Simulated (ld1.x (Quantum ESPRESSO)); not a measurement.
Before and after: TM potential for Po

```
Element                 : polonium (Po)
Generator               : ld1.x (Quantum ESPRESSO) 7.5
Type                    : norm-conserving Troullier–Martins (Kleinman–Bylander form)
Functional              : PBE
Relativity              : scalar-relativistic
Frozen core             : [Xe] 4f14 5d10
Valence charge          : 6
Reference configuration : 6s2 6p1 (charge +3)
Partial waves           : 6s (bound): rc 1.80 bohr; 6p (bound): rc 1.85 bohr; 6d channel at 0.3 Ry: rc 1.95 bohr
Local potential         : the d channel
Core correction         : a·sin(br)/r model core inside 1.50 bohr
```

Change: all radii but the core radius scaled by about 1.05 (s 1.88, p 1.94, d 2.04 bohr).

Cutoffs: the cutoffs (Ry, on a coarse ladder) from which the occupation-weighted sum of valence levels, in a spherical-Bessel basis at the reference potential, stays within 10 and 1 mRy of its value at 400 Ry; they do not see the model core or the augmentation charge, which bear on the density cutoff. Errors are all-electron minus pseudo energies relative to the spin-unpolarised reference configuration.

Problem. How do hardness, ghosts and transferability respond?

Solution. The potential gets neither clearly harder nor softer (30 Ry and 55 Ry → 30 Ry and 55 Ry); both files keep a bound ghost (p, s); of the 7 tests that both files solve, the error grows in 5 and shrinks in 0 by more than 15 % and 0.3 meV (median size 72.3 → 80.1 meV). More of the atom is replaced by a form fitted at one configuration, so other configurations suffer.

| quantity | base | changed |
| --- | --- | --- |
| cutoff, loose | 30 Ry | 30 Ry |
| cutoff, tight | 55 Ry | 55 Ry |
| loose cutoff by channel (10 mRy a level) | s 25 Ry, p 25 Ry | s 21 Ry, p 21 Ry |
| bound ghosts | s, p | s, p |
| error for 6s2 6p4, meV [ΔE -51.71 eV] | -125 | -155 |
| error for 6s2 6p3, meV [ΔE -42.50 eV] | -76 | -91 |
| error for 6s2 6p2, meV [ΔE -25.51 eV] | -21 | -24 |
| error for 6s2 6p0, meV [ΔE 34.60 eV] | -72 | -73 |
| error for 6s1 6p4, meV [ΔE -30.35 eV] | -26 | -37 |
| error for 6s2 6p4.3, meV [ΔE -53.10 eV] | -134 | -168 |
| error for 6s1 6p5, meV [ΔE -40.26 eV] | -57 | -80 |

 A true bound ghost makes a file unfit for plane-wave use even where its test errors are small: the radial tests pick states by their node count and pass the ghost by.

Two timed runs behind this took 1.6 s of wall time each, on one thread (processor not recorded).
